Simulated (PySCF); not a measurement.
Work out the structure from these simulated measurements.

Formula: C6H11OPS.

| Property | Result |
| --- | --- |
| 13C NMR | chemical shifts (computed TMS as zero) by class: 204.0 (1 C), 162.7 (1 C), 126.9 (1 C), 50.8 (1 C), 36.9 (1 C), 22.9 (1 C) ppm [GIAO PBE0/pcSseg-1] |
| Triplet | lowest triplet excitation (Tamm–Dancoff): 3.89 eV [TDA CAM-B3LYP/def2-SVPD] |
| 1H NMR | chemical shifts (computed TMS as zero) by class: 7.17 (1 H), 7.13 (1 H), 5.74 (1 H), 2.49 (1 H), 2.48 (3 H), 2.39 (1 H), 2.10 (3 H) ppm [GIAO PBE0/pcSseg-1] |
| Dipole | 4.77 D [CAM-B3LYP/def2-SVPD] |
| Valence photoelectron | vertical ionisation energy: 8.70 eV [ΔSCF CAM-B3LYP/def2-SVPD] |
| NMR, other nuclei | isotropic shieldings of nuclei other than C and H, by class: -348 (1 O), 322 (1 P), 786 (1 S) ppm [GIAO PBE0/pcSseg-1] |
| UV, strongest line | among the 10 lowest singlet transitions: S10 at 6.73 eV (184 nm, f = 0.254) [TDDFT CAM-B3LYP/def2-SVPD] |
| Polarisability | 123.5 au [CAM-B3LYP/def2-SVPD] |
| Rotational structure | rotational constants A, B, C: 2.130, 0.600, 0.517 GHz [PBE0-D3(BJ)/def2-SVP] |
| UV, first state | lowest singlet excitation: 4.44 eV (279 nm, f = 0.003) [TDDFT CAM-B3LYP/def2-SVPD] |

Gas-phase values; electronic properties from PySCF, density fitting. Levels stand in brackets. Geometry: PBE0-D3(BJ)/def2-SVP, one conformer, isolated molecule. NMR values are class means; diastereotopic atoms form classes of their own.

Question: Give a SMILES that accounts for the data.

Answer: Numbering: `[CH3:1]/[CH:2]=[CH:3]/[P@H:4](=[S:5])[CH2:6][C:7]([CH3:8])=[O:9]`. 6 carbons fall into 6 classes; from least to most shielded: ketone carbonyl carbon [C7] (204.0 ppm), alkene CH carbon [C2] (162.7 ppm), alkene CH carbon [C3] (126.9 ppm), sp3 carbon bound to phosphorus [C6] (50.8 ppm), methyl carbon next to a carbonyl [C8] (36.9 ppm), allylic carbon [C1] (22.9 ppm). Hydrogen classes from least to most shielded: 1 H on an alkene CH carbon, C2 (7.17 ppm), 1 H on a phosphorus bonded to 2 C, S and H, P4 (7.13 ppm), 1 H on an alkene CH carbon, C3 (5.74 ppm), 1 H on an sp3 carbon bound to phosphorus, C6 (2.49 ppm), 3 H on a methyl carbon next to a carbonyl, C8 (2.48 ppm, a mean of values up to 1.2 ppm apart in this geometry), 1 H on an sp3 carbon bound to phosphorus, C6 (2.39 ppm), 3 H on an allylic carbon, C1 (2.10 ppm). The other shieldings belong to: -348 ppm, ketone oxygen [O9]; 322 ppm, phosphorus bonded to 2 C, S and H [P4]; 786 ppm, sulfur bonded to P [S5]. The first electron is taken from the HOMO, whose largest Löwdin shares are 0.74 on the sulfur bonded to P and 0.16 on the phosphorus bonded to 2 C, S and H. The optimised geometry has point group C1 and is an asymmetric top. Structure: `C/C=C/[P@H](=S)CC(C)=O`. Computed isomers that give other values at the same levels: `CSCP1(=O)C(C)=C1C` (rotational constant A: 1.933 GHz; this holds for the one conformer computed); `CC(=O)P1CCSCC1` (rotational constant A: 2.338 GHz; this holds for the one conformer computed); `COC1=CC[P@@](C)(=S)C1` (lowest singlet excitation: 5.98 eV (207 nm, f = 0.007)). The assignments are read from this structure; whether some other isomer fits the data as well wasn't checked. The mirror image fits equally.

Conformer computed: `[CH3:1]/[CH:2]=[CH:3]/[P@H:4](=[S:5])[CH2:6][C:7]([CH3:8])=[O:9]`: C2–C3–P4–S5 1°, C3–P4–C6–C7 -167°, P4–C6–C7–C8 -94°.

Wall times with 20 atoms in the input: PBE0/pcSseg-1 NMR shielding, 44 s; PBE0-D3(BJ)/def2-SVP geometry optimisation (3 runs), 2.2 to 7.3 min each; TDDFT CAM-B3LYP/def2-SVPD (2 runs), 13 to 20 min each. They ran on one thread of Arm Neoverse N1 or Arm Neoverse V2 (where recorded). This isn't a like-for-like benchmark. Some hosts were shared with other jobs, which can slow a run.
